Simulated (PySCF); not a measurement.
# Electron correlation in At⁺ (astatine, charge +1)

[Xe] 4f14 5d10 6s2 6p4, high-spin 3P determinant. All numbers are calculated (PySCF 2.14, scalar relativity through the core potential, in aug-cc-pwCVDZ-PP with ECP60MDF). Frozen: 5s2 5p6 5d10; 6 electrons correlated.

```tsv
level	correlation energy (mhartree)
CCSD	-71.18
(T)	-0.95
CCSD(T)	-72.13
```

Diagnostics: T1 = 0.0059, D1 = 0.0164, largest double amplitude 0.035.

Problem. Is a single reference adequate?

Solution. Yes, within this model without spin-orbit coupling: T1 lies below 0.03 and no double amplitude reaches 0.07.

Spin-orbit coupling is strong in this species, so the high-spin LS determinant is a model state.
